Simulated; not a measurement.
`[NH2][Zn][CH2][TeH]` + `B[SiH2]CC` → `CC[SiH2][TeH]` + `B[CH2][Zn][NH2]`  (redistribution)

Gas-phase electronic energies from the program, PBE0-D4/def2-TZVP geometries. CBS: MP2 limit from def2 TZ/QZ plus the TZ coupled-cluster correction, frozen cores. DFT in def2-TZVPP. def2 core potentials past Kr. For Te outer-core shells are correlated without core-valence functions, which leaves a few kJ/mol of doubt a bond. Scalar relativity is left out up to krypton. One conformer a species, not always the lowest.

`[NH2][Zn][CH2][TeH]`:

Cartesian coordinates in Å:
```
N 0.046 -2.191 1.414
Zn -0.043 -0.785 0.269
C -0.224 0.758 -0.877
Te 0.279 2.543 0.197
H -0.298 -3.092 1.115
H 0.889 -2.332 1.951
H -1.248 0.858 -1.237
H 0.455 0.676 -1.725
H 0.145 3.565 -1.108
```

`B[SiH2]CC`:

Cartesian coordinates in Å:
```
B -2.509 0.639 0.335
Si -0.507 0.663 0.493
C 0.409 -0.685 -0.447
C 1.928 -0.590 -0.342
H -3.176 1.325 1.055
H -3.091 -0.011 -0.485
H -0.098 0.635 1.931
H -0.088 2.003 -0.033
H 0.062 -1.656 -0.075
H 0.093 -0.638 -1.495
H 2.259 -0.655 0.698
H 2.294 0.361 -0.739
H 2.423 -1.391 -0.896
```

`CC[SiH2][TeH]`:

Cartesian coordinates in Å:
```
C -0.150 -1.500 0.560
C 0.550 -0.153 0.698
Si -0.374 1.279 -0.082
Te -0.744 0.975 -2.537
H -0.290 -1.764 -0.491
H 0.428 -2.299 1.031
H -1.137 -1.486 1.028
H 0.694 0.103 1.755
H 1.551 -0.190 0.256
H -1.754 1.383 0.467
H 0.346 2.557 0.159
H 0.881 1.094 -2.844
```

`B[CH2][Zn][NH2]`:

Z-matrix (Å, degrees):
```
B
Zn 1 2.481
C 1 1.499 2 53.2
H 1 1.202 2 105.8 3 -116.9
H 1 1.202 2 105.8 3 116.9
N 2 1.815 1 152.1 3 -179.9
H 3 1.092 1 120.6 2 -105.0
H 3 1.092 1 120.6 2 105.0
H 6 1.009 2 119.2 1 -68.8
H 6 1.009 2 119.1 1 68.1
```

CCSD(T)/CBS gives -173.0 kJ/mol.

Problem. Another level gave -178.8 kJ/mol. Which?
A. MP2/def2-TZVPP
B. PBE-D4/def2-TZVPP
C. HF/def2-TZVPP
D. SCS-MP2/def2-TZVPP

Solution. B. PBE-D4 -178.8, SCS-MP2/def2-TZVPP -174.6, MP2/def2-TZVPP -184.5, HF/def2-TZVPP -165.6 kJ/mol.

Largest T1 diagnostic among the species: 0.014.

In def2-TZVPP, CCSD(T) changes the Hartree–Fock value by −7.6 kJ/mol (the triples alone add −2.5 kJ/mol) and MP2 by −18.8 kJ/mol. From PBE to PBE0 (25 % exact exchange), in def2-TZVPP and without D4, ΔE moves by −3.1 kJ/mol.

CCSD(T)/CBS has its own doubt, a few kJ/mol and more with outer-core shells, so smaller differences from it don't rank the levels.

Wall times of runs on species here (9 to 13 atoms): PBE-D4/def2-TZVPP single point (4 runs), 1.6 to 2.4 s each; PBE0-D4/def2-TZVPP single point (4 runs), 1.9 to 3 s each; PBE0-D4/def2-TZVP relaxation (4 runs), 17 s to 2.1 min each; CCSD(T)/def2-TZVPP single point (2 runs), 1.7 min each; PBE0-D4/def2-TZVP vibrational analysis (3 runs), 1.9 to 2.2 min each. They ran on 4 threads of various Arm Neoverse and Intel Xeon processors. The hosts were shared, and the program was a development build.
